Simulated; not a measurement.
Start from `[I][Al]1[CH2][AlH]1` and change one atom or group to get `[Cl][Al]1[CH2][AlH]1`.

PBE0-D4/def2-TZVP geometries, multiplicity 1.

Elements past krypton have def2 core potentials.

```json
{"property": "size of the dipole moment (PBE/def2-TZVPP) / D", "`[I][Al]1[CH2][AlH]1`": "1.57"}
{"property": "HOMO–LUMO gap (ωB97M-V/def2-TZVPP) / eV", "`[I][Al]1[CH2][AlH]1`": "7.26"}
{"property": "LUMO energy (ωB97M-V/def2-TZVPP) / eV", "`[I][Al]1[CH2][AlH]1`": "-0.53"}
{"property": "LUMO energy (PBE0/def2-TZVPP) / eV", "`[I][Al]1[CH2][AlH]1`": "-2.23"}
{"property": "size of the dipole moment (B3LYP/def2-TZVPP) / D", "`[I][Al]1[CH2][AlH]1`": "1.68"}
{"property": "HOMO energy (PBE/def2-TZVPP) / eV", "`[I][Al]1[CH2][AlH]1`": "-5.08"}
```

Task: What does the change do to each property? (An estimate is asked.)

Result: The calculation gave: 
| property | `[Cl][Al]1[CH2][AlH]1` | shift |
| --- | --- | --- |
| size of the dipole moment (PBE/def2-TZVPP) / D | 1.66 | 0.09 |
| HOMO–LUMO gap (ωB97M-V/def2-TZVPP) / eV | 7.40 | 0.14 |
| LUMO energy (ωB97M-V/def2-TZVPP) / eV | -0.44 | 0.09 |
| LUMO energy (PBE0/def2-TZVPP) / eV | -2.16 | 0.07 |
| size of the dipole moment (B3LYP/def2-TZVPP) / D | 1.72 | 0.04 |
| HOMO energy (PBE/def2-TZVPP) / eV | -5.10 | -0.02 |

Dipoles are sizes alone; their direction can turn.

B3LYP here is the variant with VWN-RPA as its local correlation; programs differ in this.

Spin–orbit coupling is left out; it splits and shifts lone-pair levels of the heavy atoms by tenths of an eV.

Wall times of runs on species here (7 atoms): PBE0-D4/def2-TZVPP single point (2 runs), 2.8 to 4.4 s each; B97M-V/def2-TZVPP single point (2 runs), 9 to 15 s each; wB97M-V/def2-TZVPP single point (2 runs), 12 to 18 s each; PBE0-D4/def2-TZVP relaxation (2 runs), 30 to 54 s each; PBE0-D4/def2-TZVP vibrational analysis (2 runs), 87 s to 2.8 min each. They ran on 2 threads of Arm Neoverse V1 or Arm Neoverse V2. The hosts were shared with other jobs. The program was a development build.
